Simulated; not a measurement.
Ti(C5H4F)Cl3 (C5H4Cl3FTi). Total charge 0; singlet. Geometry PBE-D4/def2-SVP; atoms count from 1.

```
atom    x (Å)    y (Å)    z (Å)
 Ti1  -0.9701  -0.7928  -0.1204
  C2   0.7526   0.2919   1.2006
  F3   0.8991   0.0424   2.4967
  C4   1.3796  -0.4361   0.1523
  C5   0.9424   0.1519  -1.0721
  C6   0.0466   1.2205  -0.7647
  C7  -0.0887   1.3009   0.6514
  H8   2.0473  -1.2942   0.2784
  H9   1.2120  -0.1908  -2.0780
 H10  -0.4894   1.8386  -1.4937
 H11  -0.7284   1.9809   1.2231
Cl12  -0.4363  -2.9130   0.2297
Cl13  -2.0083  -0.8012  -2.0763
Cl14  -2.5583  -0.3990   1.3728
```

Question: Estimate the Mulliken populations from the PBE0/def2-TZVP orbitals of the program.

Answer: 
```tsv
atom	charge (e)	d electrons
Ti1	0.64	2.42
C2	0.43	–
F3	-0.16	–
C4	-0.25	–
C5	-0.10	–
C6	-0.12	–
C7	-0.23	–
H8	0.18	–
H9	0.17	–
H10	0.17	–
H11	0.17	–
Cl12	-0.30	–
Cl13	-0.30	–
Cl14	-0.30	–
```
Mulliken values depend strongly on the basis.

Question: And the Mayer bond orders between heavy atoms (over 0.3)?

Answer: Ti1–C4 0.40 (2.39 Å); Ti1–C5 0.36 (2.34 Å); Ti1–C6 0.35 (2.35 Å); Ti1–C7 0.40 (2.40 Å); Ti1–Cl12 1.16 (2.21 Å); Ti1–Cl13 1.14 (2.21 Å); Ti1–Cl14 1.16 (2.22 Å); C2–F3 1.14 (1.33 Å); C2–C4 1.23 (1.42 Å); C2–C7 1.22 (1.42 Å); C4–C5 1.21 (1.43 Å); C5–C6 1.24 (1.43 Å); C6–C7 1.23 (1.42 Å).
